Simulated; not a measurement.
All-electron atom: Hs X in [Rn] 5f13.

Calculated with a radial shooting solver on a logarithmic mesh with Libxc functionals: scalar-relativistic Kohn-Sham, BLYP, spin-polarised, spherical densities, finite nucleus; open shells are filled with parallel spins first (spin-orbit coupling, left out, can overturn this in heavy ions); Fermi nuclear charge, rms radius 5.97 fm (estimated from 0.836 A^(1/3) + 0.57 fm).

Energy parts (hartree):
| part | energy |
|---|---|
| total | -42507.0362 |
| kinetic | 54599.6859 |
| electron-nucleus | -111310.5753 |
| Hartree | 14836.8539 |
| exchange-correlation | -633.0007 |

Orbitals (lengths in bohr, moments of r in powers of bohr; r(max) is where P^2 peaks):
\begin{tabular}{lrrrrr}
orbital & occ. & eigenvalue (hartree) & <r^4> & <r^2> & r(max) \\ \hline
1s up & 1 & -6404.356 & 7.842e-08 & 0.0001598 & 0.005804 \\
1s down & 1 & -6404.356 & 7.842e-08 & 0.0001598 & 0.005804 \\
2s up & 1 & -1284.553 & 9.791e-06 & 0.002334 & 0.03682 \\
2s down & 1 & -1284.553 & 9.791e-06 & 0.002334 & 0.03682 \\
2p up & 3 & -990.9647 & 0.00001107 & 0.002340 & 0.03347 \\
2p down & 3 & -990.9643 & 0.00001107 & 0.002340 & 0.03347 \\
3s up & 1 & -344.1514 & 0.0003465 & 0.01511 & 0.1060 \\
3s down & 1 & -344.1427 & 0.0003465 & 0.01511 & 0.1060 \\
3p up & 3 & -265.3587 & 0.0004871 & 0.01764 & 0.1133 \\
3p down & 3 & -265.3492 & 0.0004871 & 0.01764 & 0.1133 \\
3d up & 5 & -213.6691 & 0.0003889 & 0.01498 & 0.09359 \\
3d down & 5 & -213.6614 & 0.0003889 & 0.01498 & 0.09359 \\
4s up & 1 & -99.55652 & 0.006527 & 0.06770 & 0.2348 \\
4s down & 1 & -99.55092 & 0.006527 & 0.06770 & 0.2348 \\
4p up & 3 & -74.01189 & 0.01018 & 0.08394 & 0.2597 \\
4p down & 3 & -74.00738 & 0.01018 & 0.08394 & 0.2597 \\
4d up & 5 & -54.32241 & 0.01239 & 0.09051 & 0.2623 \\
4d down & 5 & -54.31727 & 0.01239 & 0.09050 & 0.2623 \\
4f up & 7 & -35.48407 & 0.01160 & 0.08280 & 0.2218 \\
4f down & 7 & -35.47584 & 0.01160 & 0.08279 & 0.2219 \\
5s up & 1 & -28.32429 & 0.09745 & 0.2650 & 0.4704 \\
5s down & 1 & -28.30100 & 0.09735 & 0.2649 & 0.4703 \\
5p up & 3 & -19.90464 & 0.1729 & 0.3504 & 0.5342 \\
5p down & 3 & -19.87601 & 0.1728 & 0.3503 & 0.5341 \\
5d up & 5 & -12.85106 & 0.3026 & 0.4543 & 0.5892 \\
5d down & 5 & -12.82054 & 0.3028 & 0.4543 & 0.5890 \\
5f up & 7 & -6.33465 & 0.7952 & 0.6942 & 0.6638 \\
5f down & 6 & -6.30582 & 0.8005 & 0.6960 & 0.6638 \\
6s up & 1 & -8.48194 & 1.686 & 1.105 & 0.9422 \\
6s down & 1 & -8.46092 & 1.693 & 1.107 & 0.9427 \\
6p up & 3 & -6.17919 & 3.590 & 1.606 & 1.124 \\
6p down & 3 & -6.16504 & 3.609 & 1.610 & 1.125 \\
\end{tabular}

The highest occupied level is 6p down at -167.76 eV. The electron density at the nucleus is 2.822e+07 e/bohr^3 (large components only). Spin moment in Bohr magnetons: 1. For comparison, the ionisation energy in NIST's Atomic Spectra Database is 174 eV (theoretical). In exact Kohn-Sham theory the highest level is minus the ionisation energy, but local and semilocal functionals leave it too shallow, through self-interaction and a potential that decays too fast; potentials with the right tail come closer. The density falls to 0.001 e/bohr^3 at r = 2.53 bohr. Summed over all electrons, <r^2> = 31.08 bohr^2, which gives a Langevin (diamagnetic) susceptibility term of -24.6 x 10^-6 cm^3/mol. The spin density at the nucleus is -8.88 e/bohr^3 (1s 0.01, 2s -2.20, 3s -14.83, 4s 13.72, 5s -36.95, 6s 31.37).

Time and hardware: the run behind this took 0.47 s (wall time) on one thread (processor not recorded).
